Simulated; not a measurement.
**Abstraction of H: B(CH3)2(NH2) + C2HCl2Si → B(CH2)(CH3)(NH2) + C2H2Cl2Si**

Species: B(CH3)2(NH2), singlet; C2HCl2Si `C#C[Si](Cl)Cl`, doublet; B(CH2)(CH3)(NH2), doublet; C2H2Cl2Si `C#C[SiH](Cl)Cl`, singlet. A radical takes H: the energy is the difference in strength between the C–H bond broken and the Si–H bond made.

Shapes, held fixed at every level: PBE0-D4/def2-TZVP. Flexible molecules stand in one conformer, not always the lowest. Programs: an electronic-structure code. The zero-point and thermal change to 298 K, harmonic and unscaled (PBE0-D4/def2-TZVP), is -10.3 kJ/mol.

Question: Estimate ΔH(298 K) of this reaction.

Answer: The highest level, CCSD(T)/CBS estimate, gives ΔH(298 K) = +16.8 kJ/mol; the levels span +11.6 to +38.7. The column of differences is taken from that level and isn't an error. No measured value is set beside it here. Open shells run unrestricted. The CBS estimate extrapolates MP2 from def2-TZVPP and def2-QZVPP and adds CCSD(T) − MP2 in the triple-zeta set, cores frozen. Core time is wall time times threads, on shared x86 and Arm servers, and rough.

```csv
level,kind,ΔH(298 K) (kJ/mol),less CCSD(T)/CBS estimate,core time (sum over the molecules)
PBE-D4/def2-TZVPP,GGA,+38.7,+21.9,41 s
r2SCAN-D4/def2-TZVPP,meta-GGA,+24.6,+7.8,78 s
BHLYP-D4/def2-TZVPP,global hybrid,+11.6,-5.2,61 s
wB97M-V/def2-TZVPP,range-separated hybrid,+16.9,+0.1,2.8 min
wB97X-V/def2-TZVPP,range-separated hybrid,+17.5,+0.7,2.1 min
CCSD/def2-SVP,coupled cluster or CI,+16.3,-0.5,–
CCSD/def2-TZVPP,coupled cluster or CI,+13.2,-3.6,–
CCSD(T)/CBS estimate,coupled cluster or CI,+16.8,0.0,84 min
```

Time and hardware: 32 of the runs behind this (inputs of 6 to 12 atoms) took 2.6 s to 16 min of wall time each (median 9.8 s), on 2 to 4 threads of Arm Neoverse V1 or Arm Neoverse V2 (where recorded). Among them: PBE-D4/def2-TZVPP single point (4 runs), 2.6 to 6 s each; CCSD(T)/def2-TZVPP single point (4 runs), 93 s to 16 min each. The times give a sense of scale, and aren't a controlled comparison. Some hosts were shared, so the times are rough. The program was a development build.
